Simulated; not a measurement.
Gas-phase electronic energies from the program, PBE0-D4/def2-TZVP geometries. CCSD(T)/CBS adds triple-zeta CCSD(T) − MP2 to the extrapolated MP2 energy (def2 sets, frozen cores). DFT in def2-TZVPP. HSE06 is defined as in plane-wave codes. One conformer a species, not always the lowest.

`BCCCl` + `B[SiH2]O` → `BO[SiH2]B` + `CCCl`  (ligand exchange at a B–C bond)

```
             level  ΔE (kJ/mol)  difference from CCSD(T)/CBS
          HSE06-D4       -138.9                          3.1
           ωB97M-V       -141.6                          0.4
            revPBE       -139.0                          3.0
              PBE0       -139.6                          2.4
           r2SCAN0       -142.3                         -0.3
             HSE06       -139.6                          2.4
       HF/def2-SVP       -160.7                        -18.7
   CCSD/def2-TZVPP       -143.6                         -1.6
CCSD(T)/def2-TZVPP       -143.3                         -1.3
SCS-MP2/def2-QZVPP       -145.1                         -3.1
       CCSD(T)/CBS       -142.0                            0
```

Largest T1 diagnostic among the species: 0.013.

In def2-TZVPP, CCSD(T) changes the Hartree–Fock value by +9.2 kJ/mol (the triples alone add +0.3 kJ/mol) and MP2 changes it by +9.6 kJ/mol. At CCSD(T), def2-SVP lies −19.8 kJ/mol from the extrapolated value and def2-TZVPP −1.3 kJ/mol. Leaving LDA and LC-ωPBE aside and taking each functional with its dispersion term where it has one, the values, not all of them listed here, spread over 12.8 kJ/mol, from BHLYP-D4 to revPBE-D4.

CCSD(T)/CBS has its own doubt, a few kJ/mol and more with outer-core shells, so smaller differences from it don't rank the levels.

Wall-clock times of runs on species here (8 to 10 atoms): revPBE-D4/def2-TZVPP single point (4 runs), 1.5 to 2.4 s each; PBE-D4/def2-TZVPP single point (4 runs), 1.9 to 3 s each; BHLYP-D4/def2-TZVPP single point (4 runs), 1.9 to 3.2 s each; wB97M-V/def2-TZVPP single point (4 runs), 7.5 to 13 s each; PBE0-D4/def2-TZVP relaxation (4 runs), 12 to 32 s each; PBE0-D4/def2-TZVP vibrational analysis (4 runs), 49 s to 2.2 min each. They ran on 2 threads of Arm Neoverse V1 or Arm Neoverse V2. The hosts were shared with other jobs. The program was a development build.
